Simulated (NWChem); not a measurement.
# InNH3ClF2; SMILES of its parts N.[F][In]([F])[Cl]

```xyz
8

In     0.1862    -0.1547     0.0000
F      0.6685    -1.0718     1.6646
F      0.6685    -1.0718    -1.6646
Cl    -0.0378     2.1729     0.0000
N     -1.9547    -0.9615     0.0000
H     -2.6793    -0.2433     0.0000
H     -2.0756    -1.5465    -0.8286
H     -2.0756    -1.5465     0.8286
```
Atoms are numbered in this order, from 1.

Program: NWChem. Medium grid unless said otherwise, to which SCAN and Minnesota functionals are sensitive. Structure relaxed at the PBE0/def2-SVP level. Not confirmed as a minimum by frequencies. def2 effective core potentials on In; no spin-orbit coupling. Hybrids' shares of exact exchange are those that their runs print; pure functionals count as 0. The functionals differ in more than this share.

```csv
row,share of exact exchange,orbital gap (eV)
PBE/def2-SVP,0.00,4.71
M06-L/def2-SVP,0.00,5.37
B3LYP/def2-SVP,0.20,6.49
B97-2/def2-SVP,0.21,6.81
r2SCAN0/def2-SVP,0.25,7.58
PW6B95/def2-SVP,0.28,7.21
Hartree-Fock/def2-SVP,1.00,withheld
```

Fit a straight line of the last column on the one before it, predict the withheld value, and compare with the run.


1. Means of the 6 shown rows: x = 0.157, y = 6.362. Slope Σ(x − x̄)(y − ȳ)/Σ(x − x̄)² = 0.6619/0.07773 = 8.515; intercept 5.028.
2. The shown rows scatter about the line by 0.288 (root mean square); the largest residual is +0.42, at r2SCAN0/def2-SVP.
3. At x = 1.00 (Hartree-Fock/def2-SVP; beyond the shown range) the line gives 13.54.
4. The run gives 14.13, +0.59 from the line, 2.1 times the scatter.
